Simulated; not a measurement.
Cr2+, configuration [Ar] 3d4 (the NIST ground configuration).

Method: scalar-relativistic Kohn-Sham, r2SCAN, spin-unpolarised, spherical densities, finite nucleus; meta-GGA in the generalised Kohn-Sham scheme; Fermi nuclear charge, rms radius 3.6452 fm; computed with a radial shooting solver on a logarithmic mesh with Libxc functionals.

Energy parts (hartree):
| part | energy |
|---|---|
| total | -1049.86301 |
| kinetic | 1060.56009 |
| electron-nucleus | -2488.37221 |
| Hartree | 426.21593 |
| exchange-correlation | -48.26682 |

Orbitals (lengths in bohr, moments of r in powers of bohr):
orbital	occ.	eigenvalue (hartree)	<1/r>
1s	2	-217.7238	23.88
2s	2	-25.61161	5.070
2p	6	-21.60052	4.954
3s	2	-3.59475	1.567
3p	6	-2.49620	1.431
3d	4	-0.82990	1.084

The highest occupied level is 3d at -22.583 eV. For comparison, the ionisation energy in NIST's Atomic Spectra Database is 30.96 eV (measured). In exact Kohn-Sham theory the highest level is minus the ionisation energy, but local and semilocal functionals leave it too shallow, through self-interaction and a potential that decays too fast; potentials with the right tail come closer. The density falls to 0.001 e/bohr^3 at r = 3.12 bohr. Summed over all electrons, <r^2> = 16.70 bohr^2, which gives a Langevin (diamagnetic) susceptibility term of -13.2 x 10^-6 cm^3/mol.

Run on one thread of a shared host, so times are rough (Intel(R) Xeon(R) 6975P-C): 0.05 s of CPU time, 0.05 s wall, 13 iterations on 2189 mesh points.

Beside tabulated values, note that spin-unpolarised runs miss the spin-polarisation part of the exchange energy of open shells.
